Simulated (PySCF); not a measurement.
Series: butyltin and kin on the adamantane-like cage (RSn)4O6. Isolated molecules, 0 K electronic values unless said otherwise. Each species was relaxed from one start; no search for lower structures was made at this level. In the def2 sets, heavy atoms carry core potentials.

Computed with ωB97X-D3(BJ)/def2-SVP // PBE0-D3(BJ)/def2-SVP run with PySCF 2.14.0. 

```json
[
 {"species": "R = H", "HOMO (eV)": "[?]", "dipole moment (D)": "0.00", "HOMO–LUMO gap (eV)": "11.06"},
 {"species": "R = CH3", "HOMO (eV)": "-10.15", "dipole moment (D)": "[?]", "HOMO–LUMO gap (eV)": "10.87"},
 {"species": "R = CH2=CH ((CH2=CHSn)4O6)", "HOMO (eV)": "-10.26", "dipole moment (D)": "0.59", "HOMO–LUMO gap (eV)": "10.85"}
]
```

What belongs in the gaps?


- R = H, HOMO (eV): -10.75
- R = CH3, dipole moment (D): 0.02 (essentially zero: a fully tetrahedral molecule has no dipole, and the relaxed structure is slightly off that symmetry)
